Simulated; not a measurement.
Reaction (redistribution): `CBB(C)F` + `OCN[SiH3]` → `CBNCO` + `CB(F)[SiH3]`

Computed with an electronic-structure code on PBE0-D4/def2-TZVP structures; ΔE is electronic, products minus reactants. CBS: MP2 limit from def2 TZ/QZ plus the TZ coupled-cluster correction, frozen cores. Functionals use def2-TZVPP. B3LYP here is the variant with VWN-RPA as its local correlation; programs differ in this. One conformer a species, not always the lowest.

`CBB(C)F`:

Z-matrix (Å, degrees):
```
C
B 1 1.559
H 1 1.093 2 113.9
H 1 1.104 2 103.9 3 113.8
H 1 1.091 2 116.3 3 -129.4
B 2 1.690 1 124.7 3 150.6
H 2 1.206 1 116.8 3 -34.8
F 6 1.343 2 118.7 1 -95.6
C 6 1.566 2 124.8 1 83.0
H 9 1.094 6 112.0 2 148.0
H 9 1.099 6 107.4 2 -95.2
H 9 1.092 6 114.2 2 23.0
```

`OCN[SiH3]`:

Cartesian coordinates in Å:
```
O -0.113 2.269 0.229
C 0.009 0.972 0.756
N 0.557 0.043 -0.186
Si -0.108 -1.505 -0.532
H -0.588 2.193 -0.604
H 0.638 1.090 1.644
H -0.966 0.583 1.084
H 1.517 0.236 -0.431
H -1.577 -1.348 -0.696
H 0.111 -2.539 0.522
H 0.521 -1.993 -1.786
```

`CBNCO`:

Cartesian coordinates in Å:
```
C 0.224 -1.616 1.447
B 0.104 -0.181 0.832
N -0.352 0.036 -0.468
C -0.479 1.304 -1.126
O 0.410 1.452 -2.204
H 1.252 -1.808 1.773
H -0.071 -2.423 0.771
H -0.388 -1.694 2.352
H 0.405 0.797 1.465
H -0.600 -0.749 -1.054
H -1.474 1.419 -1.563
H -0.335 2.081 -0.368
H 1.305 1.382 -1.858
```

`CB(F)[SiH3]`:

Cartesian coordinates in Å:
```
C -0.047 -1.473 0.623
B 0.574 -0.063 0.401
F 1.717 0.240 1.014
Si -0.235 1.400 -0.777
H -0.179 -1.979 -0.341
H 0.540 -2.112 1.285
H -1.061 -1.372 1.029
H -0.554 2.603 0.043
H -1.488 0.946 -1.442
H 0.732 1.812 -1.834
```

(1) Is it downhill or uphill in electronic energy at CCSD(T)/CBS, and by how much? (Best estimate.)

(2) What do these levels give: ωB97M-V, PBE, r2SCAN, PBE0, B3LYP, MP2/def2-TZVPP, CCSD/def2-TZVPP, CCSD(T)/def2-TZVPP, HF/def2-QZVPP, SCS-MP2/def2-QZVPP, HF/CBS(def2), MP2/CBS(def2)? (Best estimate.)

Largest T1 diagnostic among the species: 0.013.

Results:

(1) Computed: Downhill: ΔE = -1.09 eV.

(2) The calculation gave: ωB97M-V -1.10, PBE -1.21, r2SCAN -1.14, PBE0 -1.16, B3LYP -1.11, MP2/def2-TZVPP -1.09, CCSD/def2-TZVPP -1.09, CCSD(T)/def2-TZVPP -1.12, HF/def2-QZVPP -0.93, SCS-MP2/def2-QZVPP -1.04, HF/CBS(def2) -0.93, MP2/CBS(def2) -1.06 eV.

From PBE to PBE0 (25 % exact exchange), in def2-TZVPP and without D4, ΔE moves by +0.05 eV. In def2-TZVPP, CCSD(T) changes the Hartree–Fock value by −0.18 eV (the triples alone add −0.04 eV) and MP2 changes it by −0.15 eV.

Wall-clock times of runs on species here (10 to 13 atoms): PBE0-D4/def2-TZVPP single point (4 runs), 1.9 to 3.6 s each; wB97M-V/def2-TZVPP single point (4 runs), 7.5 to 16 s each; B97M-V/def2-TZVPP single point (2 runs), 12 to 13 s each; PBE0-D4/def2-TZVP relaxation (4 runs), 19 to 43 s each; PBE0-D4/def2-TZVP vibrational analysis (2 runs), 2.4 to 2.7 min each; CCSD(T)/def2-TZVPP single point (4 runs), 1.8 to 6.4 min each. They ran on 2 to 4 threads of Arm Neoverse V2 (where recorded). Some hosts were shared, so the times are rough. The program was a development build.
